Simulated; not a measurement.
Species: C₄H₆B (charge -1, singlet). It need not be the lowest isomer of its formula. Whether it binds its extra electron was not tested at this geometry. 
Geometry from a B3LYP-D3(BJ)/def2-TZVP optimisation:
```xyz
11

C      2.2254    -0.3153     0.4994
C      1.0591    -0.0714     0.2538
B     -0.4440     0.1785    -0.0759
C     -1.0283     1.4997     0.0475
C     -1.2668    -1.1277    -0.5529
H      3.2466    -0.5039     0.7196
H     -0.4734     2.3800     0.3690
H     -2.0767     1.7049    -0.1762
H     -1.2608    -1.9206     0.2072
H     -0.8385    -1.5783    -1.4585
H     -2.3136    -0.8857    -0.7686
```
Charge -1, spin multiplicity 1.

Total electronic energies in hartree. Valence correlation only, unless marked. No spin-orbit coupling. No relativistic terms. CBS marks a two-point X^-3 extrapolation of the correlation energy; Hartree-Fock from the larger set. The bracket is a focal-point correction in the basis named.

| level | program | energy (Eh) |
|---|---|---|
| HF/6-31G* | unnamed code | -179.56486 |
| wB97X-V/def2-TZVPD | unnamed code | -180.85856 |
| B2GP-PLYP/def2-TZVPD | unnamed code | -180.70291 |
| MP2/cc-pVDZ | unnamed code | -180.22366 |
| RI-MP2/aug-cc-pVTZ | unnamed code | -180.43593 |
| RI-MP2/CBS(aug-cc-pVTZ,aug-cc-pVQZ) | unnamed code | -180.5170 |
| SCS-MP2/cc-pVTZ | unnamed code | -180.41594 |
| RI-MP2/CBS(aug-cc-pVTZ,aug-cc-pVQZ)+[CCSD(T)-MP2]/aug-cc-pVQZ | unnamed code | -180.5832 |
| CCSD(T)/CBS(aug-cc-pVTZ,aug-cc-pVQZ) | unnamed code | -180.5781 |

Totals of different functionals don't rank their quality; only differences between species are comparable.
